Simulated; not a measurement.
Calculated with an electronic-structure code (gas phase, PBE0-D4/def2-TZVP geometries, no zero-point term in ΔE). CCSD(T)/CBS adds triple-zeta CCSD(T) − MP2 to the extrapolated MP2 energy (def2 sets, frozen cores). DFT in def2-TZVPP. B3LYP here is the variant with VWN-RPA as its local correlation; programs differ in this. Elements past krypton have def2 core potentials. For Cd outer-core shells are correlated without core-valence functions, which leaves a few kJ/mol of doubt a bond. One conformer a species, not always the lowest.

`C[CH2][Cd][Cl]` + `OC[SiH2]Cl` → `[OH][Cd][Cl]` + `CCC[SiH2]Cl`  (redistribution)

| level | ΔE (kJ/mol) | difference from CCSD(T)/CBS |
| --- | --- | --- |
| r2SCAN-D4 | -84.8 | 8.7 |
| PBE0-D4 | -81.1 | 12.4 |
| ωB97X-V | -89.2 | 4.3 |
| ωB97M-V | -86.1 | 7.4 |
| B2PLYP | -84.7 | 8.8 |
| r2SCAN | -84.0 | 9.5 |
| PBE0 | -79.5 | 14.0 |
| B3LYP | -78.8 | 14.7 |
| MP2/def2-TZVPP | -85.9 | 7.6 |
| SCS-MP2/def2-TZVPP | -87.2 | 6.3 |
| CCSD(T)/def2-TZVPP | -85.8 | 7.7 |
| HF/def2-QZVPP | -99.7 | -6.2 |
| MP2/def2-QZVPP | -91.8 | 1.7 |
| SCS-MP2/def2-QZVPP | -93.0 | 0.5 |
| HF/CBS(def2) | -100.3 | -6.8 |
| MP2/CBS(def2) | -93.5 | 0.0 |
| CCSD(T)/CBS | -93.5 | 0 |

Largest T1 diagnostic among the species: 0.015.

From PBE to PBE0 (25 % exact exchange), in def2-TZVPP and without D4, ΔE moves by −4.3 kJ/mol. In def2-TZVPP, CCSD(T) changes the Hartree–Fock value by +9.5 kJ/mol (the triples alone add +1.8 kJ/mol) and MP2 changes it by +9.4 kJ/mol.

CCSD(T)/CBS has its own doubt, a few kJ/mol and more with outer-core shells, so smaller differences from it don't rank the levels.

Wall-clock times of runs on species here (4 to 14 atoms): PBE0-D4/def2-TZVPP single point (4 runs), 1.9 to 4.4 s each; B97M-V/def2-TZVPP single point (3 runs), 7 to 12 s each; MP2/def2-QZVPP single point (4 runs), 6.5 to 37 s each; CCSD(T)/def2-TZVPP single point (4 runs), 17 s to 13 min each. They ran on 2 to 4 threads of Arm Neoverse V1 (where recorded). Some hosts were shared with other jobs. The program was a development build.
